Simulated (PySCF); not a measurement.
PySCF input (HF/def2-TZVPD):

```python
from pyscf import gto, scf, dft

mol = gto.M(
    atom='''
    Ga   -0.00000000   -0.00000000   -1.80751925
    O     0.00000000    0.00000000    0.00000000
    Ga    0.00000000    0.00000000    1.80751925
    ''',
    basis='def2-tzvpd',
    charge=1,
    spin=1,
    symmetry='D2h',
    verbose=4,
)

mf = scf.UHF(mol).density_fit(auxbasis='def2-universal-jkfit')
mf.conv_tol = 1e-9
mf.max_cycle = 100
mf.max_memory = 1500
mf.kernel()
if not mf.converged:
    mf = mf.newton()
    mf.kernel(mf.make_rdm1())
mf.analyze()
```

End of the output:

```
Extra cycle  E= -3921.19949613222  delta_E= -2.64e-11  |g|= 3.97e-06  |ddm|= 8.82e-06
converged SCF energy = -3921.19949613222  <S^2> = 0.81833882  2S+1 = 2.0672095
**** SCF Summaries ****
Total Energy =                       -3921.199496132218883
Nuclear Repulsion Energy =             285.884394571941641
One-electron Energy =                -6030.779619527243995
Two-electron Energy =                 1823.695728823083300
Two-electron Coulomb Energy =         1978.906881125941027
DFT Exchange-Correlation Energy =     -155.211152302857727
HOMO-LUMO gap [eV] =                     6.605317827157325
Wave-function symmetry = B1u
alpha occupancy for each irrep:     Ag  B1g  B2g  B3g   Au  B1u  B2u  B3u
                                    10    1    3    3    1    9    4    4
beta  occupancy for each irrep:     Ag  B1g  B2g  B3g   Au  B1u  B2u  B3u
                                    10    1    3    3    1    8    4    4
**** MO energy ****
alpha MO #1 (Ag #1), energy= -379.02977950537 occ= 1
alpha MO #2 (B1u #1), energy= -379.029777057559 occ= 1
alpha MO #3 (Ag #2), energy= -48.378788628613 occ= 1
alpha MO #4 (B1u #2), energy= -48.3787861907944 occ= 1
alpha MO #5 (B2g #1), energy= -42.7053443377902 occ= 1
alpha MO #6 (B3g #1), energy= -42.7053443377901 occ= 1
alpha MO #7 (B2u #1), energy= -42.7053374376916 occ= 1
alpha MO #8 (B3u #1), energy= -42.7053374376916 occ= 1
alpha MO #9 (B1u #3), energy= -42.704136734575 occ= 1
alpha MO #10 (Ag #3), energy= -42.7041326621115 occ= 1
alpha MO #11 (Ag #4), energy= -20.7560009030443 occ= 1
alpha MO #12 (B1u #4), energy= -6.60752227431524 occ= 1
alpha MO #13 (Ag #5), energy= -6.60751716936301 occ= 1
alpha MO #14 (B2g #2), energy= -4.69690404716443 occ= 1
alpha MO #15 (B3g #2), energy= -4.6969040471644 occ= 1
alpha MO #16 (B2u #2), energy= -4.69689130530819 occ= 1
alpha MO #17 (B3u #2), energy= -4.6968913053082 occ= 1
alpha MO #18 (B1u #5), energy= -4.69476356487805 occ= 1
alpha MO #19 (Ag #6), energy= -4.69475784063991 occ= 1
alpha MO #20 (Ag #7), energy= -1.51348000279997 occ= 1
alpha MO #21 (B1u #6), energy= -1.41359866728529 occ= 1
alpha MO #22 (Ag #8), energy= -1.40895742895222 occ= 1
alpha MO #23 (B1g #1), energy= -1.40895742895217 occ= 1
alpha MO #24 (Au #1), energy= -1.40892273825392 occ= 1
alpha MO #25 (B1u #7), energy= -1.4089227382539 occ= 1
alpha MO #26 (B2u #3), energy= -1.40577994300111 occ= 1
alpha MO #27 (B3u #3), energy= -1.40577994300111 occ= 1
alpha MO #28 (B2g #3), energy= -1.40485345152437 occ= 1
alpha MO #29 (B3g #3), energy= -1.40485345152439 occ= 1
alpha MO #30 (Ag #9), energy= -1.3706878558588 occ= 1
alpha MO #31 (B1u #8), energy= -0.861719024503235 occ= 1
alpha MO #32 (B2u #4), energy= -0.700983043441558 occ= 1
alpha MO #33 (B3u #4), energy= -0.70098304344156 occ= 1
alpha MO #34 (Ag #10), energy= -0.595726686238955 occ= 1
alpha MO #35 (B1u #9), energy= -0.55500017435549 occ= 1
alpha MO #36 (B2g #4), energy= -0.125123104073818 occ= 0
alpha MO #37 (B3g #4), energy= -0.125123104073813 occ= 0
alpha MO #38 (B2u #5), energy= -0.115213191457697 occ= 0
alpha MO #39 (B3u #5), energy= -0.1152131914577 occ= 0
alpha MO #40 (Ag #11), energy= -0.0789537566953956 occ= 0
alpha MO #41 (B1u #10), energy= -0.0493226791279593 occ= 0
alpha MO #42 (Ag #12), energy= -0.0490442884772313 occ= 0
alpha MO #43 (Ag #13), energy= -0.0166959066377216 occ= 0
alpha MO #44 (B1g #2), energy= -0.0166959066376997 occ= 0
alpha MO #45 (B1u #11), energy= -0.00934351983186588 occ= 0
alpha MO #46 (B2u #6), energy= 0.0163367378648447 occ= 0
alpha MO #47 (B3u #6), energy= 0.01633673786485 occ= 0
alpha MO #48 (Au #2), energy= 0.0215280577227919 occ= 0
alpha MO #49 (B1u #12), energy= 0.0215280577228016 occ= 0
alpha MO #50 (B2g #5), energy= 0.025350045664446 occ= 0
alpha MO #51 (B3g #5), energy= 0.0253500456644451 occ= 0
alpha MO #52 (Ag #14), energy= 0.0435402007988017 occ= 0
alpha MO #53 (B2u #7), energy= 0.0532743346886893 occ= 0
alpha MO #54 (B3u #7), energy= 0.0532743346888047 occ= 0
alpha MO #55 (B1u #13), energy= 0.102430986882998 occ= 0
alpha MO #56 (B1u #14), energy= 0.122721849441375 occ= 0
alpha MO #57 (Ag #15), energy= 0.158608130493697 occ= 0
alpha MO #58 (Ag #16), energy= 0.187185679186401 occ= 0
alpha MO #59 (B2g #6), energy= 0.20052211792046 occ= 0
alpha MO #60 (B3g #6), energy= 0.200522117920475 occ= 0
alpha MO #61 (Ag #17), energy= 0.212193359250815 occ= 0
alpha MO #62 (B1g #3), energy= 0.212193359250833 occ= 0
alpha MO #63 (Au #3), energy= 0.242118393221401 occ= 0
alpha MO #64 (B1u #15), energy= 0.242118393221394 occ= 0
alpha MO #65 (B2g #7), energy= 0.278480938639918 occ= 0
alpha MO #66 (B3g #7), energy= 0.278480938639921 occ= 0
alpha MO #67 (B2u #8), energy= 0.28522121662336 occ= 0
alpha MO #68 (B3u #8), energy= 0.285221216623365 occ= 0
alpha MO #69 (Ag #18), energy= 0.321365749779446 occ= 0
alpha MO #70 (B1u #16), energy= 0.326124817954492 occ= 0
alpha MO #71 (B2u #9), energy= 0.371092311774818 occ= 0
alpha MO #72 (B3u #9), energy= 0.371092311774944 occ= 0
alpha MO #73 (Ag #19), energy= 0.389219915586928 occ= 0
alpha MO #74 (B1g #4), energy= 0.389219915586908 occ= 0
alpha MO #75 (B1u #17), energy= 0.470570595955555 occ= 0
alpha MO #76 (B1u #18), energy= 0.542840967481126 occ= 0
alpha MO #77 (Ag #20), energy= 0.572868464732231 occ= 0
alpha MO #78 (B2g #8), energy= 0.667755174877576 occ= 0
alpha MO #79 (B3g #8), energy= 0.667755174877614 occ= 0
alpha MO #80 (Ag #21), energy= 0.684047822670038 occ= 0
alpha MO #81 (B2u #10), energy= 0.704601865725256 occ= 0
alpha MO #82 (B3u #10), energy= 0.704601865725275 occ= 0
alpha MO #83 (Ag #22), energy= 0.877397685626455 occ= 0
alpha MO #84 (B1g #5), energy= 0.877397685626446 occ= 0
alpha MO #85 (Au #4), energy= 0.897637015993923 occ= 0
alpha MO #86 (B1u #19), energy= 0.897637015993927 occ= 0
alpha MO #87 (B2u #11), energy= 0.914805392738159 occ= 0
alpha MO #88 (B3u #11), energy= 0.914805392738155 occ= 0
alpha MO #89 (B2g #9), energy= 0.918005330086775 occ= 0
alpha MO #90 (B3g #9), energy= 0.91800533008678 occ= 0
alpha MO #91 (B2u #12), energy= 0.919405331733262 occ= 0
alpha MO #92 (B3u #12), energy= 0.919405331733243 occ= 0
alpha MO #93 (Au #5), energy= 0.941234114995292 occ= 0
alpha MO #94 (B1u #20), energy= 0.941234114995308 occ= 0
alpha MO #95 (Ag #23), energy= 0.970794975402185 occ= 0
alpha MO #96 (B1u #21), energy= 0.972718566380903 occ= 0
alpha MO #97 (B2g #10), energy= 1.01682891890148 occ= 0
alpha MO #98 (B3g #10), energy= 1.01682891890151 occ= 0
alpha MO #99 (Ag #24), energy= 1.07429753901177 occ= 0
alpha MO #100 (B2g #11), energy= 1.07871076430008 occ= 0
alpha MO #101 (B3g #11), energy= 1.0787107643001 occ= 0
alpha MO #102 (Ag #25), energy= 1.13467349608065 occ= 0
[...]
```
